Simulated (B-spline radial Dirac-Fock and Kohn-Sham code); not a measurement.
# Fm 3p3/2: cross section and angular parameters

System: neutral fermium, configuration [Rn] 5f12 7s2; threshold 5392.1 eV (orbital energy of the model). The computed values come from a radial finite-basis atomic code: Dirac-Hartree-Slater photoionisation with a Latter tail; cross sections with all multipoles, angular parameters from the dipole term and its interference with E2.

The run's input, task.json:

```json
{"items": [{
  "Z": 100,
  "q": 0,
  "cfg": [[1, 0, 2], [2, 0, 2], [2, 1, 6], [3, 0, 2], [3, 1, 6], [3, 2, 10], [4, 0, 2], [4, 1, 6], [4, 2, 10], [4, 3, 14], [5, 0, 2], [5, 1, 6], [5, 2, 10], [5, 3, 12], [6, 0, 2], [6, 1, 6], [7, 0, 2]],
  "A": 257,
  "rrms": 5.8852,
  "do": "xps",
  "hv": [52.9, 54.5, 60, 80, 86.2, 88.3, 90.3, 92.1, 128.0, 143.0, 182.0, 195.0, 200, 206.0, 414.0, 459.0, 524.0, 1080.0, 2000, 4930.0, 5414.7, 7530.0, 7660.0, 9251.7, 10100.0, 12000, 12200.0, 13700.0, 13800.0, 15000]
}]}
```

Launch: `python xray2_run.py task.json out`

| hν (eV) | σ (kb) | β | γ | δ |
| --- | --- | --- | --- | --- |
| 5414.7 | 57.8 | -0.046 | -0.223 | 0.117 |
| 7530 | 31.7 | 1.331 | 0.077 | 0.022 |
| 7660 | 30.7 | 1.351 | 0.055 | 0.021 |
| 9251.7 | 21.2 | 1.514 | -0.086 | 0.021 |
| 10100 | ? | ? | ? | ? |
| 12000 | 12.2 | 1.641 | -0.011 | 0.036 |
| 12200 | 11.8 | 1.646 | 0.003 | 0.037 |
| 13700 | 9.10 | 1.681 | 0.127 | 0.045 |
| 13800 | 8.95 | 1.683 | 0.136 | 0.045 |
| 15000 | 7.40 | 1.702 | 0.252 | 0.050 |

Q: Give the values at 10100 eV.

A: σ = 17.7 kb, β = 1.565, γ = -0.093, δ = 0.025.
